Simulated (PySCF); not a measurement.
## Trend along the halogens: MHg cations

PBE0 with double-zeta basis sets in PySCF, for the lowest determinant that a PBE0 search found; no spin–orbit coupling. De refers to high-spin ground-configuration atoms (the charge goes to the atom of lower measured ionisation energy or higher electron affinity, which is not always the lowest computed limit). A positive dipole points towards Hg; it is taken about the centre of mass and depends on that origin.

| M | basis | charged atom | state (unpaired electrons) | Re (Å) | ωe (cm⁻¹) | De (eV) | μ (D) |
| --- | --- | --- | --- | --- | --- | --- | --- |
| F | def2-SVP | Hg+ | singlet (closed shell) | 1.929 | 593 | 1.51 | 3.74 |
| Cl | def2-SVP | Hg+ | singlet (closed shell) | 2.278 | 359 | 1.81 | 2.32 |
| I | def2-SVP | Hg+ | singlet (closed shell) | 2.600 | 186 | 1.92 | 2.50 |
| At | def2-SVP | At+ | singlet (closed shell) | 2.699 | 152 | n/a | 3.13 |

The shortest bond is that of HgF⁺ (1.929 Å), the longest that of HgAt⁺ (2.699 Å).

Down a group the atoms grow and get heavier, so bonds lengthen and wavenumbers fall; this series shows no clear exception.

Spin–orbit coupling is left out, which matters for elements this heavy, above all for dissociation energies. For an ion De counts to the pair picked by the measured ionisation energies or electron affinities, which need not be the lowest pair at this level.
